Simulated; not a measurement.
`N#[C][Ge]([F])([Cl])[Cl]` + `[O]=[V]([F])([F])[F]` → `N#[C][Ge]([F])([F])[Cl]` + `[O]=[V]([F])([F])[Cl]`  (redistribution)

Program: an electronic-structure code. Geometries: PBE0-D4/def2-TZVP. ΔE: electronic, gas phase. CCSD(T)/CBS adds triple-zeta CCSD(T) − MP2 to the extrapolated MP2 energy (def2 sets, frozen cores). Functionals use def2-TZVPP. For Ge, V outer-core shells are correlated without core-valence functions, which leaves a few kJ/mol of doubt a bond. Scalar relativity is left out up to krypton.

`N#[C][Ge]([F])([Cl])[Cl]`:

Cartesian coordinates in Å:
```
N -2.353 -0.839 0.533
C -1.285 -0.466 0.320
Ge 0.472 0.158 -0.067
F 1.370 0.037 1.383
Cl 0.419 2.174 -0.653
Cl 1.377 -1.064 -1.516
```

`[O]=[V]([F])([F])[F]`:

Z-matrix (Å, degrees):
```
V
O 1 1.541
F 1 1.712 2 108.5
F 1 1.712 2 108.5 3 -120.0
F 1 1.712 2 108.5 3 120.0
```

`N#[C][Ge]([F])([F])[Cl]`:

```xyz
6

N    -0.839   -2.136    1.080
C    -0.435   -1.168    0.609
Ge    0.203    0.431   -0.191
F     1.775    0.149   -0.779
F     0.331    1.624    1.017
Cl   -1.035    1.101   -1.736
```

`[O]=[V]([F])([F])[Cl]`:

```xyz
5

O    -0.548    1.449   -0.338
V    -0.006    0.029   -0.089
F     1.584   -0.064   -0.715
F    -1.037   -1.092   -0.870
Cl    0.007   -0.321    2.012
```

Is it downhill or uphill in electronic energy at CCSD(T)/CBS, and by how much? (An estimate is asked.)

The calculation gave: Uphill: ΔE = +3.0 kcal/mol.

What do these levels give: revPBE-D4, BLYP-D4, B97M-V, BHLYP-D4, r2SCAN0, HF/CBS(def2)? (An estimate is asked.)

The program gave: revPBE-D4 5.8, BLYP-D4 4.8, B97M-V 3.8, BHLYP-D4 4.2, r2SCAN0 4.2, HF/CBS(def2) 3.7 kcal/mol.

Largest T1 diagnostic among the species: 0.032, so the coupled-cluster value is less sure than usual.

At CCSD(T), def2-SVP lies +1.5 kcal/mol from the extrapolated value and def2-TZVPP −0.0 kcal/mol. In def2-TZVPP, CCSD(T) changes the Hartree–Fock value by −1.2 kcal/mol (the triples alone add −0.8 kcal/mol) and MP2 changes it by −5.2 kcal/mol.

Wall times of runs on species here (5 to 6 atoms): BLYP-D4/def2-TZVPP single point (4 runs), 0.8 to 3 s each; PBE-D4/def2-TZVPP single point (4 runs), 0.8 to 3.1 s each; BHLYP-D4/def2-TZVPP single point (4 runs), 1.1 to 4.4 s each; B97M-V/def2-TZVPP single point (4 runs), 2 to 11 s each; PBE0-D4/def2-TZVP relaxation (4 runs), 5 to 29 s each; PBE0-D4/def2-TZVP vibrational analysis (4 runs), 16 s to 2.1 min each. They ran on 2 to 4 threads of Intel Xeon 6975P-C (where recorded). Some hosts were shared with other jobs. The program was a development build.
